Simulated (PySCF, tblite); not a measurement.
**GeH3Cl and 2 × ammonia**

A gas-phase complex of GeH3Cl and 2 × ammonia; neutral, singlet. The structure comes from a short search (6 tight-binding starts) and was relaxed by PBE0-D3(BJ)/def2-SVPD; another way of binding may lie lower. No frequency run checks that it is a minimum.

Parts: 1 = GeH3Cl ([Cl][GeH3]), atoms 1–5; 2 = ammonia (N), atoms 6–9; 3 = ammonia (N), atoms 10–13.

Coordinates in Å:
```
Ge1    -0.324   -0.172   -0.268
Cl2     1.793    0.149    0.235
H3     -0.833    1.272   -0.456
H4     -0.387   -0.942   -1.583
H5     -1.002   -0.827    0.931
N6      0.647   -3.057    0.118
H7      0.054   -3.878    0.047
H8      1.422   -3.193   -0.525
H9      1.042   -3.034    1.063
N10     1.962   -2.226    2.807
H11     1.432   -2.010    3.646
H12     2.902   -2.477    3.099
H13     2.032   -1.368    2.262
```

Contacts between parts, classed by geometry: H9···N10 2.131 Å (hydrogen bond, 158°); H3–Ge1···N6 3.068 Å (tetrel bond, 179°); H13···Cl2 2.543 Å (hydrogen bond, 157°).

Interaction energies are complex less parts, with the parts frozen as they stand in it; counterpoise-corrected, in kcal/mol (PySCF).

Problem. Give the interaction energy at each level run.

Solution. 
| level | interaction | superposition error removed |
| --- | --- | --- |
| wB97M-D3(BJ)/def2-SVPD | -9.33 | -2.44 |
| PBE0-D3(BJ)/def2-SVPD | -9.81 | -2.40 |

Problem. What holds them together? Decompose the wB97M-D3(BJ)/def2-SVPD energy: frozen parts, their antisymmetrised product, then relaxation.

Solution. electrostatic -17.2, Pauli repulsion +17.6, orbital relaxation -8.9, dispersion correction -3.3 kcal/mol, which sum to the value before the counterpoise correction; the Pauli term holds the exchange-correlation of the frozen density too. Of the attraction, 59 % is electrostatic, 30 % is orbital relaxation, 11 % is dispersion correction.

The orbital term holds the superposition error of 2.4 kcal/mol.

The parts were also relaxed and run alone, at the levels used for the complex: shieldings by PBE0/pcSseg-1; core levels by delta-SCF with SCAN, pcX-2 on the ionised atom and pcseg-1 elsewhere, spin-free X2C (2p3/2 is the spin-free 2p value less a third of a first-order spin-orbit splitting).

Problem. What does binding change?

Solution. 
```tsv
property	alone	in the complex	change
N6–H9 bond (Å)	1.016	1.025	+0.009
shielding of H9 (ppm)	31.64	27.70	-3.94
shielding of N10 (ppm)	266.6	253.3	-13.3
shielding of Ge1 (ppm)	1420.4	1420.1	-0.3
shielding of N6 (ppm)	266.6	245.4	-21.2
Cl2 2p3/2 core level (eV)	205.67	205.20	-0.47
N6 1s core level (eV)	405.54	404.62	-0.92
N10 1s core level (eV)	405.54	405.28	-0.26
```

Shieldings and excitations lack spin-orbit coupling, which matters at and next to atoms heavier than Zn.

The 4 runs behind this took 2.5 min in all, one thread each of Arm Neoverse V1 on a shared host, launched as `OMP_NUM_THREADS=1 python cluster_run.py task.json out`.
